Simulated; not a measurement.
GaMe2(k2-BH4) (C2H10BGa), relaxed as a singlet with RKS r2SCAN-D4/def2-SVP, starting from the GFN2-xTB geometry. Force threshold 0.02 eV/Å.

Start:

Cartesian coordinates in Å:
```
Ga 0.251 -0.135 -0.005
C 0.709 -1.057 1.750
H 0.985 -2.106 1.605
H -0.160 -1.019 2.414
H 1.545 -0.564 2.257
C 1.219 -0.001 -1.789
H 0.566 0.490 -2.517
H 1.490 -0.986 -2.182
H 2.139 0.586 -1.708
B -1.811 0.991 0.036
H -2.469 0.978 1.014
H -2.182 1.577 -0.918
H -1.618 -0.227 -0.313
H -0.664 1.473 0.355
```

| step | energy (eV) | largest force component (eV/Å) | SCF passes |
| --- | --- | --- | --- |
| 1 | -55280.3943 | 0.988 | 16 |
| 2 | -55280.5962 | 0.386 | 18 |
| 3 | -55280.6116 | 0.103 | 20 |
| 4 | -55280.6130 | 0.025 | 20 |
| 5 | -55280.6134 | 0.016 | 19 |

Force components are those of the run's own axes.

End:

```xyz
14

Ga    0.2089   -0.1210   -0.0064
C     0.6690   -1.0047    1.6746
H     0.9276   -2.0623    1.5076
H    -0.1656   -0.9535    2.3894
H     1.5472   -0.5214    2.1331
C     1.1579    0.0086   -1.7096
H     0.5492    0.5308   -2.4625
H     1.4132   -0.9916   -2.0942
H     2.1029    0.5614   -1.5829
B    -1.7360    0.9398    0.0312
H    -2.4062    0.9254    1.0383
H    -2.1169    1.5291   -0.9542
H    -1.5566   -0.2886   -0.3152
H    -0.5947    1.4478    0.3506
```

By distances, no bond broke or formed. The bond that changes most is Ga1–B10, from 2.35 to 2.22 Å (atoms count from 1).

No frequencies were taken in this run, so the end may be a saddle point.

Run time 11 s (2 threads of AMD EPYC 7R13 on a shared host).
